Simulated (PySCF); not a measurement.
AlF2H3OS, neutral, multiplicity 1. Atoms are numbered in the order given.

```xyz
8

Al     0.4993     0.3509    -0.2242
F      0.0670     1.7324     0.6096
F      1.9529    -0.3328     0.2147
O     -0.1006     0.1291    -1.8098
H      0.4109     0.2572    -2.6093
S     -1.2795    -1.0895     0.7392
H     -1.9331    -0.0121     1.2319
H     -1.8723    -1.0046    -0.4763
```
Charge 0, spin multiplicity 1.

Coordinates come from a PBE0-D3(BJ)/def2-SVP optimisation. The structure was generated by enumeration; whether it is a known compound was not checked. Other conformers were not sampled.

Method: PySCF with PBE/pcSseg-1.

GIAO shieldings, no solvent; atoms listed in one row are averaged. δ = σ(ref) − σ: ¹⁹F against CFCl3 (σ = 133.6 ppm); ¹⁷O against H2O (σ = 334.3 ppm); ¹H against TMS (σ = 31.49 ppm); ³³S against H2S (σ = 706.5 ppm), references at their B3LYP-D3(BJ)/def2-TZVP geometries, non-relativistic.

Q: Estimate the chemical shifts. (An estimate is asked for; the answer gives what the named calculation found.)

A: 
```csv
nucleus,atoms,count,δ (ppm)
¹⁹F,F2,1,-196.4
¹⁹F,F3,1,-209.7
¹⁷O,O4,1,28.4
¹H,H8,1,3.67
¹H,H7,1,2.94
¹H,H5,1,1.13
³³S,S6,1,41.9
```
